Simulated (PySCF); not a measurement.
**Radial density of Mt⁶⁵⁺ (meitnerium, charge +65)**

PW91, [Kr] 4d8, high-spin 3F determinant. Computed with PySCF 2.14 in an even-tempered Gaussian basis (17 s from 11 bohr⁻², ratio 2.5; 14 p from 14 bohr⁻², ratio 2.5; 8 d from 14 bohr⁻², ratio 2.5; 4 f from 65 bohr⁻², ratio 2.7; 3 g from 98 bohr⁻², ratio 2.7), with scalar relativity by spin-free X2C-1e.

| r (bohr) | 4πr²ρ (e/bohr) | 4πr²(ρα − ρβ) |
| --- | --- | --- |
| 0.00965 | 152.9 | 0.0050 |
| 0.0162 | 154.2 | 0.0685 |
| 0.0273 | 220.6 | 0.5724 |
| 0.0459 | 191.3 | 2.7604 |
| 0.0772 | 199.2 | 4.3939 |
| 0.130 | 139.6 | -0.0160 |
| 0.218 | 98.42 | 10.0616 |
| 0.367 | 22.94 | 3.0206 |
| 0.618 | 0.1729 | 0.0287 |

Densities and radii are taken from the X2C orbitals without a picture-change correction, which distorts them close to the nucleus.

Spin-orbit coupling is strong in this species (close to jj coupling), so the high-spin LS determinant is a model state, not a physical level.

(1) Where is the radial spin density 4πr²(ρα − ρβ) most negative, and why is it negative at all?

Results:

(1) Around r = 0.130 bohr, down to -0.0160 e/bohr: exchange with the open shell polarises the paired shells in an unrestricted calculation.
